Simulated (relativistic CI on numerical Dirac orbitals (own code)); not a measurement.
**No4+: 4f photoemission**

Computed with this model: Dirac-Coulomb-Breit CI, KLI orbitals optimised for each configuration, model QED, valence Slater integrals scaled by 0.7, multiplet model of photoemission in the sudden approximation; configurations [Rn] 5f12 → [Xe] 4f13 5d10 5f12 6s2 6p6; 300 K; Lorentzian 0.5 eV and Gaussian 0.6 eV FWHM. Energies are those of the free ion, without screening or charge transfer. The energies are binding energies and can lie tens of eV above those of solids. S is read from ⟨S²⟩ = S(S + 1).

Field parameters in Wybourne normalisation; cubic f-shell fields have B⁴₄ = √(5/14) B⁴₀ and B⁶₄ = −√(7/2) B⁶₀. The field is a parameter set, without covalency.

free ion: ground-state S = 0.97, centroid 692.55 eV. Peaks (eV, height): 682.7 (100), 685.8 (26), 686.8 (18), 688.7 (9), 704.2 (72), 705.0 (68).

Oh, B40 = 7680, B60 = 830 cm⁻¹: ground-state S = 0.96, centroid 692.55 eV. Peaks (eV, height): 682.7 (100), 685.9 (24), 687.0 (18), 688.8 (7), 704.2 (77).

Strongest unbroadened transitions for free ion:

| Energy (eV) | Relative strength |
| --- | --- |
| 682.10 | 63.2 |
| 682.46 | 25.0 |
| 682.48 | 88.6 |
| 682.81 | 14.2 |
| 682.92 | 100.0 |
| 682.99 | 37.9 |
| 683.07 | 19.9 |
| 683.69 | 20.8 |
| 685.74 | 56.4 |
| 686.85 | 18.3 |
| 703.47 | 56.8 |
| 704.01 | 50.6 |
| 704.20 | 78.7 |
| 704.21 | 16.0 |
| 704.70 | 19.8 |
| 705.02 | 87.7 |
| 705.17 | 12.5 |
| 705.43 | 32.5 |
